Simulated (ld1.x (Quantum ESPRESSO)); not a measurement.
Pseudopotential generation for krypton: PAW, PBEsol, scalar-relativistic.

| Item | Value |
| --- | --- |
| Element | krypton (Kr) |
| Generator | ld1.x (Quantum ESPRESSO) 7.5 |
| Type | PAW |
| Functional | PBEsol |
| Relativity | scalar-relativistic |
| Frozen core | [Ne] 3s2 |
| Valence charge | 24 |
| Reference configuration | 3p6 3d10 4s2 4p4 (charge +2) |
| Partial waves | 4s (bound): rcut 0.95, rcutus 1.35 bohr; 4s channel at -1.9 Ry: rcut 0.95, rcutus 1.35 bohr; 3p (bound): rcut 0.80, rcutus 0.95 bohr; 4p (bound): rcut 0.80, rcutus 0.95 bohr; 3d (bound): rcut 0.75, rcutus 0.80 bohr; 3d channel at -7.15 Ry: rcut 0.75, rcutus 0.80 bohr |
| Local potential | all-electron potential smoothed inside 1.15 bohr (lloc = -1) |
| Core correction | a·sin(br)/r model core inside 0.70 bohr |
| Augmentation charge | BESSEL, radius 0.55 bohr |

All-electron outer shells of the reference configuration (PBEsol, scalar-relativistic, ld1.x):

| shell | level (eV) | outermost node (bohr) | outermost maximum (bohr) |
| --- | --- | --- | --- |
| 3s | -288.98 | 0.22 | 0.47 |
| 3p | -220.41 | 0.20 | 0.46 |
| 3d | -106.82 | – | 0.41 |
| 4s | -46.09 | 0.64 | 1.32 |
| 4p | -30.99 | 0.67 | 1.48 |

Question: Does the generator finish with these settings?

Answer: No. ld1.x (Quantum ESPRESSO) 7.5 stopped with "compute_chi: chi too large beyond r_c": the function χ = (ε − T − V_loc)φ does not vanish beyond the cutoff radius.

Run time: the calculation behind this lasted 0.12 s of wall time on one thread (processor not recorded).
